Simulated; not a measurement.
All-electron atom: the francium ion Fr4+ in [Hg] 6p3.

Calculated with a radial shooting solver on a logarithmic mesh with Libxc functionals: non-relativistic Kohn-Sham, PBEsol, spin-polarised, spherical densities, point nucleus; open shells are filled with parallel spins first (spin-orbit coupling, left out, can overturn this in heavy ions); relativity is left out, which matters for an element this heavy.

Energy parts (eV):
total: -611474.15
kinetic: 611332.94
electron-nucleus: -1449301.43
Hartree: 237163.56
exchange-correlation: -10669.21

Orbitals (lengths in bohr, moments of r in powers of bohr):
[
 {"orbital": "1s up", "occ.": "1", "eigenvalue (eV)": "-89413.78", "<1/r>": "86.43", "<r^2>": "0.0004041"},
 {"orbital": "1s down", "occ.": "1", "eigenvalue (eV)": "-89413.68", "<1/r>": "86.43", "<r^2>": "0.0004041"},
 {"orbital": "2s up", "occ.": "1", "eigenvalue (eV)": "-15329.04", "<1/r>": "20.44", "<r^2>": "0.006234"},
 {"orbital": "2s down", "occ.": "1", "eigenvalue (eV)": "-15329.00", "<1/r>": "20.44", "<r^2>": "0.006234"},
 {"orbital": "2p up", "occ.": "3", "eigenvalue (eV)": "-14800.65", "<1/r>": "20.48", "<r^2>": "0.004584"},
 {"orbital": "2p down", "occ.": "3", "eigenvalue (eV)": "-14800.57", "<1/r>": "20.48", "<r^2>": "0.004584"},
 {"orbital": "3s up", "occ.": "1", "eigenvalue (eV)": "-3794.435", "<1/r>": "8.000", "<r^2>": "0.03794"},
 {"orbital": "3s down", "occ.": "1", "eigenvalue (eV)": "-3794.379", "<1/r>": "8.000", "<r^2>": "0.03794"},
 {"orbital": "3p up", "occ.": "3", "eigenvalue (eV)": "-3539.195", "<1/r>": "7.962", "<r^2>": "0.03472"},
 {"orbital": "3p down", "occ.": "3", "eigenvalue (eV)": "-3539.127", "<1/r>": "7.962", "<r^2>": "0.03472"},
 {"orbital": "3d up", "occ.": "5", "eigenvalue (eV)": "-3062.106", "<1/r>": "7.906", "<r^2>": "0.02643"},
 {"orbital": "3d down", "occ.": "5", "eigenvalue (eV)": "-3062.042", "<1/r>": "7.906", "<r^2>": "0.02643"},
 {"orbital": "4s up", "occ.": "1", "eigenvalue (eV)": "-934.3303", "<1/r>": "3.574", "<r^2>": "0.1748"},
 {"orbital": "4s down", "occ.": "1", "eigenvalue (eV)": "-934.2277", "<1/r>": "3.574", "<r^2>": "0.1748"},
 {"orbital": "4p up", "occ.": "3", "eigenvalue (eV)": "-819.3466", "<1/r>": "3.494", "<r^2>": "0.1767"},
 {"orbital": "4p down", "occ.": "3", "eigenvalue (eV)": "-819.2367", "<1/r>": "3.494", "<r^2>": "0.1767"},
 {"orbital": "4d up", "occ.": "5", "eigenvalue (eV)": "-605.7940", "<1/r>": "3.333", "<r^2>": "0.1789"},
 {"orbital": "4d down", "occ.": "5", "eigenvalue (eV)": "-605.6788", "<1/r>": "3.333", "<r^2>": "0.1789"},
 {"orbital": "4f up", "occ.": "7", "eigenvalue (eV)": "-312.6701", "<1/r>": "3.064", "<r^2>": "0.1787"},
 {"orbital": "4f down", "occ.": "7", "eigenvalue (eV)": "-312.5505", "<1/r>": "3.065", "<r^2>": "0.1786"},
 {"orbital": "5s up", "occ.": "1", "eigenvalue (eV)": "-216.2911", "<1/r>": "1.603", "<r^2>": "0.7862"},
 {"orbital": "5s down", "occ.": "1", "eigenvalue (eV)": "-216.0150", "<1/r>": "1.603", "<r^2>": "0.7852"},
 {"orbital": "5p up", "occ.": "3", "eigenvalue (eV)": "-174.3813", "<1/r>": "1.507", "<r^2>": "0.8772"},
 {"orbital": "5p down", "occ.": "3", "eigenvalue (eV)": "-174.0819", "<1/r>": "1.508", "<r^2>": "0.8746"},
 {"orbital": "5d up", "occ.": "5", "eigenvalue (eV)": "-103.0836", "<1/r>": "1.287", "<r^2>": "1.179"},
 {"orbital": "5d down", "occ.": "5", "eigenvalue (eV)": "-102.5995", "<1/r>": "1.293", "<r^2>": "1.164"},
 {"orbital": "5f up", "occ.": "0", "eigenvalue (eV)": "-31.4143", "<1/r>": "0.7565", "<r^2>": "3.468"},
 {"orbital": "5f down", "occ.": "0", "eigenvalue (eV)": "-29.5901", "<1/r>": "0.7794", "<r^2>": "3.330"},
 {"orbital": "6s up", "occ.": "1", "eigenvalue (eV)": "-59.2172", "<1/r>": "0.6865", "<r^2>": "3.857"},
 {"orbital": "6s down", "occ.": "1", "eigenvalue (eV)": "-56.5660", "<1/r>": "0.6933", "<r^2>": "3.832"},
 {"orbital": "6p up", "occ.": "3", "eigenvalue (eV)": "-47.6175", "<1/r>": "0.6180", "<r^2>": "4.713"},
 {"orbital": "6p down", "occ.": "0", "eigenvalue (eV)": "-44.8473", "<1/r>": "0.6189", "<r^2>": "4.756"},
 {"orbital": "6d up", "occ.": "0", "eigenvalue (eV)": "-30.1029", "<1/r>": "0.4862", "<r^2>": "7.618"},
 {"orbital": "6d down", "occ.": "0", "eigenvalue (eV)": "-27.6925", "<1/r>": "0.4704", "<r^2>": "8.082"},
 {"orbital": "7s up", "occ.": "0", "eigenvalue (eV)": "-24.6716", "<1/r>": "0.3511", "<r^2>": "14.86"},
 {"orbital": "7p up", "occ.": "0", "eigenvalue (eV)": "-20.7272", "<1/r>": "0.3152", "<r^2>": "18.42"}
]

The highest occupied level is 6p up at -47.618 eV. The electron density at the nucleus is 4.741e+05 e/bohr^3. The density falls to 0.001 e/bohr^3 at r = 3.65 bohr.

Run on one thread of a shared host, so times are rough (Arm Neoverse N1): 0.38 s of CPU time, 0.38 s wall, 15 iterations on 2554 mesh points.
